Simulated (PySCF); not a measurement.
Job file and geometry (Å, from GFN2-xTB) of an NMR shielding run on `FCO[C@@H]1C[CH2][Ge@H]1[F]`, C$_{4}$H$_{8}$F$_{2}$GeO, PySCF, GIAO PBE0/pcSseg-1 NMR shielding, non-relativistic, gas phase; density fitting, a coarse starting grid and PySCF grid level 2 are the driver's defaults:

```
$ OMP_NUM_THREADS=1 python probes_run.py task.json out

{"job": {"kind": "nmr", "xc": "PBE0", "basis": "pcSseg-1"}, "charge": 0, "multiplicity": 1}
F      2.700495    -1.194096    -1.011788
C      2.463568    -0.244425    -0.046770
O      1.468548     0.606439    -0.415820
C      0.201035    -0.006739    -0.493047
C     -0.924056     1.001987    -0.753481
C     -2.092938     0.448866     0.080602
Ge    -0.796879    -0.619091     1.189219
F     -1.173108    -2.358579     1.219297
H      2.208237    -0.811506     0.871906
H      3.386854     0.332278     0.071689
H      0.211110    -0.811131    -1.239600
H     -1.158226     1.110701    -1.810978
H     -0.601535     1.969912    -0.371204
H     -2.722001    -0.222473    -0.503194
H     -2.722263     1.214113     0.525451
H     -0.456439    -0.407312     2.676309
```

Task: Write the output of this run.

Result: 
```
coarse grid: 63696 points
cycle   1  E = -2507.9810584457  dE =  2.621e-01  |g| = 1.250e+00  |ddm| = 3.671e+00
cycle   2  E = -2507.7166141521  dE =  2.644e-01  |g| = 1.786e+00  |ddm| = 1.842e+00
cycle   3  E = -2508.1626263795  dE = -4.460e-01  |g| = 2.257e-01  |ddm| = 1.289e+00
cycle   4  E = -2508.1690757106  dE = -6.449e-03  |g| = 9.108e-02  |ddm| = 1.969e-01
cycle   5  E = -2508.1703002946  dE = -1.225e-03  |g| = 1.638e-02  |ddm| = 7.449e-02
cycle   6  E = -2508.1703532014  dE = -5.291e-05  |g| = 4.825e-03  |ddm| = 1.679e-02
cycle   7  E = -2508.1703568893  dE = -3.688e-06  |g| = 1.308e-03  |ddm| = 4.314e-03
final grid: 135264 points
cycle   8  E = -2508.1703716576  dE =  3.141e-07  |g| = 1.973e-03  |ddm| = 2.828e-03
cycle   9  E = -2508.1703706220  dE =  1.036e-06  |g| = 3.127e-03  |ddm| = 3.666e-03
cycle  10  E = -2508.1703723676  dE = -1.746e-06  |g| = 1.389e-04  |ddm| = 2.198e-03
cycle  11  E = -2508.1703723719  dE = -4.230e-09  |g| = 2.991e-05  |ddm| = 1.531e-04
cycle  12  E = -2508.1703723720  dE = -1.301e-10  |g| = 3.772e-06  |ddm| = 2.084e-05
converged SCF energy = -2508.1703723720

GIAO shielding tensors (ppm)
atom      isotropic    diamagn.    paramagn.     s11        s22        s33       span
  0 F      346.549     473.382    -126.833    249.145    367.029    423.472    174.327
  1 C       80.704     240.798    -160.094     55.329     79.672    107.109     51.779
  2 O      221.860     396.884    -175.024    166.018    233.940    265.622     99.604
  3 C       86.659     250.862    -164.203     27.260     96.105    136.612    109.351
  4 C      156.650     249.536     -92.886    138.550    157.142    174.258     35.707
  5 C      160.954     253.773     -92.819    132.004    166.084    184.772     52.768
  6 Ge    1233.183    2755.080   -1521.897   1125.314   1219.721   1354.514    229.200
  7 F      362.347     476.077    -113.729    313.727    367.370    405.944     92.217
  8 H       26.399      29.182      -2.783     22.993     27.145     29.059      6.066
  9 H       25.987      27.005      -1.017     21.385     25.694     30.883      9.498
 10 H       25.943      32.179      -6.236     22.558     26.183     29.089      6.531
 11 H       28.942      30.071      -1.129     24.325     26.877     35.623     11.298
 12 H       29.406      31.398      -1.992     25.828     28.460     33.930      8.102
 13 H       29.559      30.038      -0.479     26.038     27.012     35.628      9.591
 14 H       29.546      29.351       0.195     24.799     26.645     37.195     12.396
 15 H       24.779      27.219      -2.440     18.650     20.428     35.258     16.608
```

Relativistic effects, spin–orbit coupling among them, are left out; they matter for Ge and for the light atoms bonded to it.

Size and cost of the density-fitted run: 200 basis functions, 67 s wall time on 1 thread of an Arm Neoverse N1, shared host; peak memory 0.84 GiB.
